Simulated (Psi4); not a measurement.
CrF₂O₂ (SMILES [O]=[Cr](=[O])([F])[F]), singlet, geometry from GFN2-xTB (such geometries of metal compounds can be far from the true shape).

Here is a job for Psi4.
```
memory 2 GB

molecule {
0 1
Cr    0.05209847   -0.00918190    0.01711959
O     1.23511899   -0.33445517   -0.92728600
O     0.50205912    0.02829272    1.49812372
F    -0.56708148    1.48699299   -0.39379254
F    -1.11600608   -1.19036352   -0.15927100
}

set {
  basis sto-3g
  scf_type pk
  puream true
  d_convergence 1e-8
  dft_radial_points 99
  dft_spherical_points 590
}

energy('wb97m-v')
print_variables()
```

Predict the nuclear repulsion energy from WB97M-V/STO-3G (Psi4).

355.1728 Eh

What is the computed number of basis functions (WB97M-V/STO-3G)?

38

Estimate the total energy that WB97M-V/STO-3G returns for this input.

-1378.970556 Ha

Predict the dipole moment from WB97M-V/STO-3G.

1.15 D

Roughly what does it cost on one core?

around 100 core-seconds (rough).
